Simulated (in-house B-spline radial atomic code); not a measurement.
Whole-atom quantities along the 64-electron series, configuration [Kr] 4d10 4f14 5s2 5p2. Breit and QED terms are first order and not part of the total energy; the density at the nucleus is averaged over the nuclear charge. Computed with a radial B-spline atomic code at the basis-set limit: Dirac-Hartree-Fock, average of the configuration, finite nuclei.

For ions that NIST doesn't list, the configuration is carried over from the isoelectronic series.

```json
{"ion": "Md37+", "Z": "101", "E/Z² (Eh)": "-3.4434", "Σ<r²> (bohr²)": "4.8134", "n(0)/Z³ (bohr⁻³)": "11.042", "Lamb diamagnetic shielding (ppm)": "15840.4", "repulsion over attraction": "0.10326", "Breit energy (eV)": "1392.67", "vacuum polarisation (eV)": "-384.86", "Dirac less non-relativistic energy (Eh)": "-3752.6"}
{"ion": "No38+", "Z": "102", "E/Z² (Eh)": "?", "Σ<r²> (bohr²)": "?", "n(0)/Z³ (bohr⁻³)": "?", "Lamb diamagnetic shielding (ppm)": "?", "repulsion over attraction": "?", "Breit energy (eV)": "?", "vacuum polarisation (eV)": "?", "Dirac less non-relativistic energy (Eh)": "?"}
{"ion": "Lr39+", "Z": "103", "E/Z² (Eh)": "-3.4822", "Σ<r²> (bohr²)": "4.5054", "n(0)/Z³ (bohr⁻³)": "12.266", "Lamb diamagnetic shielding (ppm)": "16434.2", "repulsion over attraction": "0.10064", "Breit energy (eV)": "1498.92", "vacuum polarisation (eV)": "-437.35", "Dirac less non-relativistic energy (Eh)": "-4138.07"}
{"ion": "Rf40+", "Z": "104", "E/Z² (Eh)": "-3.5019", "Σ<r²> (bohr²)": "4.362", "n(0)/Z³ (bohr⁻³)": "12.972", "Lamb diamagnetic shielding (ppm)": "16741.9", "repulsion over attraction": "0.099324", "Breit energy (eV)": "1554.67", "vacuum polarisation (eV)": "-466.53", "Dirac less non-relativistic energy (Eh)": "-4344.2"}
{"ion": "Db41+", "Z": "105", "E/Z² (Eh)": "-3.5218", "Σ<r²> (bohr²)": "4.225", "n(0)/Z³ (bohr⁻³)": "13.729", "Lamb diamagnetic shielding (ppm)": "17057.3", "repulsion over attraction": "0.098016", "Breit energy (eV)": "1612.24", "vacuum polarisation (eV)": "-497.78", "Dirac less non-relativistic energy (Eh)": "-4559.66"}
{"ion": "Sg42+", "Z": "106", "E/Z² (Eh)": "-3.5419", "Σ<r²> (bohr²)": "4.0941", "n(0)/Z³ (bohr⁻³)": "14.54", "Lamb diamagnetic shielding (ppm)": "17380.6", "repulsion over attraction": "0.096709", "Breit energy (eV)": "1671.71", "vacuum polarisation (eV)": "-531.27", "Dirac less non-relativistic energy (Eh)": "-4784.89"}
{"ion": "Bh43+", "Z": "107", "E/Z² (Eh)": "-3.5623", "Σ<r²> (bohr²)": "3.9688", "n(0)/Z³ (bohr⁻³)": "15.409", "Lamb diamagnetic shielding (ppm)": "17712.5", "repulsion over attraction": "0.095405", "Breit energy (eV)": "1733.14", "vacuum polarisation (eV)": "-567.2", "Dirac less non-relativistic energy (Eh)": "-5020.33"}
{"ion": "Hs44+", "Z": "108", "E/Z² (Eh)": "-3.583", "Σ<r²> (bohr²)": "3.8489", "n(0)/Z³ (bohr⁻³)": "16.373", "Lamb diamagnetic shielding (ppm)": "18053.7", "repulsion over attraction": "0.0941", "Breit energy (eV)": "1796.66", "vacuum polarisation (eV)": "-605.91", "Dirac less non-relativistic energy (Eh)": "-5266.76"}
{"ion": "Mt45+", "Z": "109", "E/Z² (Eh)": "?", "Σ<r²> (bohr²)": "?", "n(0)/Z³ (bohr⁻³)": "?", "Lamb diamagnetic shielding (ppm)": "?", "repulsion over attraction": "?", "Breit energy (eV)": "?", "vacuum polarisation (eV)": "?", "Dirac less non-relativistic energy (Eh)": "?"}
{"ion": "Ds46+", "Z": "110", "E/Z² (Eh)": "-3.625", "Σ<r²> (bohr²)": "3.6239", "n(0)/Z³ (bohr⁻³)": "18.26", "Lamb diamagnetic shielding (ppm)": "18761.5", "repulsion over attraction": "0.091512", "Breit energy (eV)": "1929.9", "vacuum polarisation (eV)": "-690.65", "Dirac less non-relativistic energy (Eh)": "-5791.52"}
{"ion": "Rg47+", "Z": "111", "E/Z² (Eh)": "-3.6465", "Σ<r²> (bohr²)": "3.5182", "n(0)/Z³ (bohr⁻³)": "19.422", "Lamb diamagnetic shielding (ppm)": "19132.7", "repulsion over attraction": "0.090211", "Breit energy (eV)": "2000.09", "vacuum polarisation (eV)": "-738.46", "Dirac less non-relativistic energy (Eh)": "-6073.04"}
{"ion": "Cn48+", "Z": "112", "E/Z² (Eh)": "-3.6684", "Σ<r²> (bohr²)": "3.4168", "n(0)/Z³ (bohr⁻³)": "20.612", "Lamb diamagnetic shielding (ppm)": "19514.2", "repulsion over attraction": "0.088914", "Breit energy (eV)": "2072.65", "vacuum polarisation (eV)": "-789.51", "Dirac less non-relativistic energy (Eh)": "-6366.94"}
{"ion": "Fl50+", "Z": "114", "E/Z² (Eh)": "-3.7132", "Σ<r²> (bohr²)": "3.2257", "n(0)/Z³ (bohr⁻³)": "23.285", "Lamb diamagnetic shielding (ppm)": "20314.2", "repulsion over attraction": "0.086317", "Breit energy (eV)": "2225.53", "vacuum polarisation (eV)": "-903.68", "Dirac less non-relativistic energy (Eh)": "-6996.22"}
{"ion": "Mc51+", "Z": "115", "E/Z² (Eh)": "-3.7362", "Σ<r²> (bohr²)": "3.1356", "n(0)/Z³ (bohr⁻³)": "24.838", "Lamb diamagnetic shielding (ppm)": "20735.2", "repulsion over attraction": "0.085013", "Breit energy (eV)": "2306.2", "vacuum polarisation (eV)": "-967.89", "Dirac less non-relativistic energy (Eh)": "-7333.57"}
{"ion": "Lv52+", "Z": "116", "E/Z² (Eh)": "?", "Σ<r²> (bohr²)": "?", "n(0)/Z³ (bohr⁻³)": "?", "Lamb diamagnetic shielding (ppm)": "?", "repulsion over attraction": "?", "Breit energy (eV)": "?", "vacuum polarisation (eV)": "?", "Dirac less non-relativistic energy (Eh)": "?"}
{"ion": "Ts53+", "Z": "117", "E/Z² (Eh)": "-3.7836", "Σ<r²> (bohr²)": "2.9655", "n(0)/Z³ (bohr⁻³)": "28.206", "Lamb diamagnetic shielding (ppm)": "21619.9", "repulsion over attraction": "0.082404", "Breit energy (eV)": "2476.41", "vacuum polarisation (eV)": "-1111.06", "Dirac less non-relativistic energy (Eh)": "-8055.35"}
{"ion": "Og54+", "Z": "118", "E/Z² (Eh)": "-3.808", "Σ<r²> (bohr²)": "2.8851", "n(0)/Z³ (bohr⁻³)": "30.123", "Lamb diamagnetic shielding (ppm)": "22086.9", "repulsion over attraction": "0.081094", "Breit energy (eV)": "2566.38", "vacuum polarisation (eV)": "-1191.54", "Dirac less non-relativistic energy (Eh)": "-8442.32"}
```

Problem. Fill in the row of No38+.

Solution. E/Z² (Eh): -3.4627; Σ<r²> (bohr²): 4.6557; n(0)/Z³ (bohr⁻³): 11.664; Lamb diamagnetic shielding (ppm): 16134.3; repulsion over attraction: 0.10195; Breit energy (eV): 1444.98; vacuum polarisation (eV): -410.36; Dirac less non-relativistic energy (Eh): -3941.33.

Problem. Fill in the row of Mt45+.

Solution. E/Z² (Eh): -3.6038; Σ<r²> (bohr²): 3.734; n(0)/Z³ (bohr⁻³): 17.261; Lamb diamagnetic shielding (ppm): 18402.3; repulsion over attraction: 0.092808; Breit energy (eV): 1862.15; vacuum polarisation (eV): -646.66; Dirac less non-relativistic energy (Eh): -5523.11.

Problem. Fill in the row of Lv52+.

Solution. E/Z² (Eh): -3.7596; Σ<r²> (bohr²): 3.0489; n(0)/Z³ (bohr⁻³): 26.431; Lamb diamagnetic shielding (ppm): 21169.3; repulsion over attraction: 0.083712; Breit energy (eV): 2389.71; vacuum polarisation (eV): -1036.55; Dirac less non-relativistic energy (Eh): -7685.89.

Problem. With what power of Z does the column «Dirac less non-relativistic energy (Eh)» change over this range?

Solution. A fit of the logarithm of its size against log Z from Z = 101 to 118 has slope 5.21. An unscreened hydrogenic electron would give 4 at low Z; screening makes the apparent power larger near the neutral end, and relativity raises it again at high Z.

Cost: 34 timed runs behind this took 0.06 to 1.6 s of wall time each (median 0.41 s), on one thread (processor not recorded).
